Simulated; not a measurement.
Reactions of CH₅AlS (`C[S][AlH2]`).

Program: an electronic-structure code. Geometries: PBE0-D4/def2-TZVP. ΔE: electronic, gas phase. CCSD(T)/CBS adds triple-zeta CCSD(T) − MP2 to the extrapolated MP2 energy (def2 sets, frozen cores). This one scheme is used for every species. Triplets are unrestricted, without spin–orbit coupling. def2 core potentials past Kr. For Br, Ge, Sn outer-core shells are correlated without core-valence functions, which leaves a few kJ/mol of doubt a bond. Scalar relativity is left out up to krypton. One conformer a species, not always the lowest. Close contacts that the SMILES don't draw, and that count in the energies: S···B 2.15 Å in `CBCS`; Al···F 2.08 Å in `C=C(F)[SiH2][O][AlH2]`; S···Al 2.54 Å in `[AlH2][O]CS`.

```csv
reaction,CCSD/CBS(def2) (kJ/mol),CCSD(T)/CBS(def2) (kJ/mol)
`C[S][AlH2]` + `CBCS` → `CBCSC` + `[AlH2][SH]`,-7,-1
`C[S][AlH2]` + `C=C(F)[SiH2]O` → `C=C(F)[SiH2][O][AlH2]` + CH₃SH,-72,-71
`C[S][AlH2]` + `C=CCO` → `C=CC[O][AlH2]` + CH₃SH,-24,-21
`C[S][AlH2]` + `OCS` → `[AlH2][O]CS` + CH₃SH,-48,-50
`C[S][AlH2]` → `[CH2]` (triplet) + `[AlH2][SH]`,403,416
`C[S][AlH2]` + `F[Si](F)(F)[GeH3]` → `F[Si](F)(F)[AlH2]` + `C[S][GeH3]`,87,88
`C[S][AlH2]` + `CC(O)O` → `CC(O)[O][AlH2]` + CH₃SH,-21,-19
`C[S][AlH2]` + `[OH][SnH]([OH])[Br]` → `C[O][SnH]([OH])[Br]` + `[AlH2][SH]`,37,39
`C[S][AlH2]` + `[SiH3]S` → `[AlH2][S][SiH3]` + CH₃SH,-13,-13
`C[S][AlH2]` + `CO[SiH2][GeH3]` → `C[S][AlH][GeH3]` + `CO[SiH3]`,-21,-22
```

Largest T1 diagnostic: 0.013, for `C=C(F)[SiH2][O][AlH2]`.

Wall times of runs on species here (3 to 14 atoms): PBE0-D4/def2-TZVP relaxation (24 runs), 2.4 to 73 s each on 2 to 4 threads, plus one NVIDIA H100 GPU for 2 of the runs; PBE0-D4/def2-TZVP vibrational analysis (19 runs), 1.9 s to 3.9 min each on 2 to 4 threads, plus one NVIDIA H100 GPU for one of the runs. They ran on various AMD EPYC, Arm Neoverse and Intel Xeon processors (where recorded). Some hosts and some GPUs were shared, so the times are rough. The program was a development build.
